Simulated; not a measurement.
A set of 12 reactions (group exchange), with CCSD(T)/CBS values in kJ/mol:

```
                                                                   reaction      ΔE
                                `NB(O)CF` + `N#COCF` → `N#CB(N)O` + `FCOCF`  -117.4
          `[CH3][GeH2][CH3]` + `C[O][SnH3]` → `CC[O][SnH3]` + `[CH3][GeH3]`    15.9
        `B[SiH2][SiH2][SiH3]` + `N=CCS` → `BC(=N)CS` + `[SiH3][SiH2][SiH3]`   -25.6
                                     `[SiH3]I` + `COBF` → `FBOC[SiH3]` + HI   102.8
         `[AlH2][SeH]` + `O[SiH2][SiH3]` → `O[SiH]([SiH3])[SeH]` + `[AlH3]`    56.0
                `[SiH3]C1CO1` + `C#CS[SiH3]` → `[SiH3]C#CS[SiH3]` + `C1CO1`   -52.4
`[NH2][Zr]([NH2])([NH2])[NH2]` + CH₄ → `[CH3][Zr]([NH2])([NH2])[NH2]` + NH₃   108.6
           `[CH3][Ga]([F])[SeH]` + `COCF` → `COC(F)[SeH]` + `[CH3][GaH][F]`   166.0
             `[OH][AlH][SiH2][SeH]` + `BS` → `SB[SiH2][SeH]` + `[OH][AlH2]`    17.6
                                       `CBC(C)C` + CH₃OH → `CC(C)CO` + `BC`    19.4
`[CH3][Al]1[CH2][Zn]1` + `C[SiH](N)S` → `C[Si](C)(N)S` + `[CH2]1[AlH][Zn]1`    -2.7
             `[SiH3]C1CO1` + `C[CH2][AlH2]` → `C[CH2][AlH][SiH3]` + `C1CO1`   -18.6
```

Calculated with an electronic-structure code (gas phase, PBE0-D4/def2-TZVP geometries, no zero-point term in ΔE). CCSD(T)/CBS is the MP2 limit (def2-TZVPP, def2-QZVPP) plus CCSD(T) − MP2 in def2-TZVPP, frozen cores. This one scheme is used for every species. DFT in def2-TZVPP. B3LYP here is the variant with VWN-RPA as its local correlation; programs differ in this. Elements past krypton have def2 core potentials. For Ga, Ge, I, Se, Sn, Zr outer-core shells are correlated without core-valence functions, which leaves a few kJ/mol of doubt a bond. Scalar relativity is left out up to krypton. One conformer a species, not always the lowest. Close contacts that the SMILES don't draw, and that count in the energies: S···B 2.14 Å in `BC(=N)CS`.

Problem. Give the mean, mean absolute and largest difference (level minus CCSD(T)/CBS, kJ/mol) for: r2SCAN-D4, PBE0-D4, B3LYP-D4, ωB97M-V, B2PLYP, r2SCAN, HF/def2-TZVPP, SCS-MP2/def2-TZVPP, CCSD/def2-TZVPP, CCSD(T)/def2-TZVPP, HF/def2-QZVPP, MP2/def2-QZVPP, SCS-MP2/def2-QZVPP, MP2/CBS(def2). (An estimate is asked.)

Solution. The program gave:
```tsv
level	mean	mean absolute	largest
r2SCAN-D4	-0.7	3.5	-10.5
PBE0-D4	-0.8	4.1	11.7
B3LYP-D4	0.0	2.8	8.3
ωB97M-V	-0.8	2.9	-7.2
B2PLYP	1.2	2.3	4.8
r2SCAN	-0.3	3.6	-10.3
HF/def2-TZVPP	5.4	8.6	35.1
SCS-MP2/def2-TZVPP	0.1	2.5	6.9
CCSD/def2-TZVPP	0.2	2.0	6.8
CCSD(T)/def2-TZVPP	-0.9	1.5	-7.3
HF/def2-QZVPP	5.3	8.5	35.1
MP2/def2-QZVPP	0.3	3.6	-8.9
SCS-MP2/def2-QZVPP	0.6	2.5	8.0
MP2/CBS(def2)	0.7	4.0	9.4
```

The largest T1 diagnostic in the set is 0.020, for `[CH2]1[AlH][Zn]1` (customary mark 0.02).

CCSD(T)/CBS is a level of theory with its own doubt, and the functionals carry their triple-zeta basis error, so these figures describe this set and don't rank the functionals.

Wall-clock times of runs on species here (2 to 16 atoms): PBE0-D4/def2-TZVPP single point (46 runs), 0.25 to 16 s each on 2 to 4 threads, plus one NVIDIA H100 GPU for one of the runs; B97M-V/def2-TZVPP single point (35 runs), 0.9 to 27 s each on 2 to 4 threads, plus one NVIDIA H100 GPU for one of the runs; MP2/def2-QZVPP single point (34 runs), 4.6 to 39 s each on 2 to 4 threads, plus one NVIDIA H100 GPU for 3 of the runs; PBE0-D4/def2-TZVP vibrational analysis (35 runs), 1.7 s to 4.8 min each on 2 to 4 threads, plus one NVIDIA H100 GPU for 3 of the runs. They ran on various AMD EPYC, Arm Neoverse and Intel Xeon processors (where recorded). Some hosts and some GPUs were shared, so the times are rough. The program was a development build.
